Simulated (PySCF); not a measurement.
H7N3Sn, singlet, geometry from GFN2-xTB (such geometries of metal compounds can be far from the true shape) (core potentials on Sn).

Here is a job for PySCF.
```python
from pyscf import gto, scf, dft

mol = gto.M(
    atom='''
Sn   -0.07531711    0.03009993   -0.22964747
N    -0.30979477    1.79988540    0.72011942
N     1.84410964   -0.53887471   -0.20486924
N    -0.99023460   -1.43762093    0.83466321
H    -0.49692725    0.26922319   -1.84273182
H    -0.27371122    1.70210510    1.72745946
H    -1.17651885    2.27743365    0.51296819
H     2.48758222    0.22132093   -0.38134931
H     2.11941956   -0.94847365    0.67899582
H    -2.00140207   -1.42758354    0.79275497
H    -0.70114916   -2.36275026    0.54488230
''',
    basis='def2-sv(p)',
    ecp={'Sn': 'def2-sv(p)'},
    verbose=4,
    max_memory=1800,
)

mf = dft.RKS(mol)
mf.xc = 'pbe'
mf = mf.density_fit(auxbasis='def2-universal-jkfit')
mf.kernel()
```

Question: What does this run give for the HOMO-LUMO gap, total energy, Mulliken (on the basis functions themselves) charges in atom order, nuclear repulsion energy, dipole moment?

Answer: 
HOMO-LUMO gap: 4.90 eV
total energy: -382.3796 Eh
Mulliken (on the basis functions themselves) charges in atom order: Sn1 0.59, N2 -0.63, N3 -0.63, N4 -0.63, H5 -0.06, H6 0.23, H7 0.22, H8 0.23, H9 0.23, H10 0.22, H11 0.23
nuclear repulsion energy: 220.1039 Eh
dipole moment: 1.48 D
